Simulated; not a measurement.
Reactions of `CCCI`.

Calculated with an electronic-structure code (gas phase, PBE0-D4/def2-TZVP geometries, no zero-point term in ΔE). CBS: MP2 limit from def2 TZ/QZ plus the TZ coupled-cluster correction, frozen cores. This one scheme is used for every species. DFT in def2-TZVPP. Elements past krypton have def2 core potentials. For I, In, Li, Mo outer-core shells are correlated without core-valence functions, which leaves a few kJ/mol of doubt a bond. Each species was taken in one conformer, which may not be the lowest.

```tsv
reaction	ωB97X-V (kcal/mol)	MP2/CBS(def2) (kcal/mol)	PBE0-D4 (kcal/mol)
`CCCI` + `OBO` → `OB(O)CI` + `CC`	-7.0	-6.1	-7.6
`CCCI` + `[OH][Mo]([OH])([F])([F])([F])[Cl]` → `C[O][Mo]([OH])([F])([F])([F])[Cl]` + `CCI`	1.9	0.3	2.3
`CCCI` + `[AlH2][SH]` → `CCC[S][AlH2]` + HI	3.1	5.5	3.0
`CCCI` + `OBS` → `CCOBS` + `CI`	8.6	12.5	9.8
`CCCI` + `C[N](C)[InH][SH]` → `C[CH2][In]([SH])[N](C)C` + `CI`	-0.5	-2.6	-0.8
`CCCI` + `[Li][SH]` → `[Li][S]C` + `CCI`	9.6	10.1	9.3
`CCCI` + H–F → `FCI` + `CC`	12.6	20.3	14.0
`CCCI` + `O[SiH3]` → `CCCO[SiH3]` + HI	8.1	14.5	9.5
```

Problem. Give the CCSD(T)/CBS values in the same order. (Estimate.)

Solution. Computed: -6.8, 1.3, 4.7, 10.6, -2.0, 10.1, 17.3, 11.7 kcal/mol.

Largest T1 diagnostic: 0.025, for `[OH][Mo]([OH])([F])([F])([F])[Cl]`, so its coupled-cluster energy is less sure.

Wall times of runs on species here: PBE0-D4/def2-TZVP vibrational analysis (13 runs), 1.2 s to 2.5 min each. They ran on 2 to 4 threads of various AMD EPYC and Arm Neoverse processors (where recorded), plus one NVIDIA H100 GPU for one of the runs. Some shared hosts and GPUs; development build.
